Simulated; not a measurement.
Spin states of InH, started from a rough parent molecule geometry. Each multiplicity (1, 3) was relaxed separately, from its own r2SCANh/def2-TZVP with def2 ECPs geometry; that of the singlet:

```xyz
2

In     0.5114     0.1749    -0.7463
H     -0.5114    -0.1749     0.7463
```

Charge 0. Energies are electronic, without zero-point terms. Runs at multiplicity 5 are not shown (unconverged, doubtful or too high), so this orders the listed states alone. The multiplicity alone is fixed; the spatial state is the one that the search reached.

Problem. Give the order of the spin states from frozen-core CCSD(T)/def2-TZVP with def2 ECPs (restricted for the singlet, unrestricted otherwise).

Solution. Singlet < triplet. The singlet lies lowest; the triplet follows 47.0 kcal/mol above it.

```
state    ΔE (kcal/mol)  <S²> of the reference  point group     bonding  Hessian
-------  -------------  ---------------------  -----------  ----------  -------
singlet            0.0                   0.00          C∞v  same bonds  minimum
triplet           47.0                   2.02          C∞v  same bonds  minimum
```

- singlet: Bond lengths (Å): In1–H2 1.835.
- triplet: Bonds (Å): In1–H2 1.771.

Frozen orbitals beyond the core potentials: 4. Spin–orbit coupling is left out, which matters for heavy atoms.
